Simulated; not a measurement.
The input:
Input:
```yaml
crystal:
  periodic: [false, false, false]
  atoms:
    - {symbol: H, position_ang: [0.00000000, 0.00000000, 0.00000000]}
basis:
  gaussian:
    orbitals: 6-31G
hamiltonian:
  xc: pbe0
  dispersion: d3bjatm
magnetization: {spin_polarized: true, initial_magnetization: 1}
```

Problem. Predict the total energy from PBE0-D3BJATM/6-31G.

Solution. -0.4991 Eh
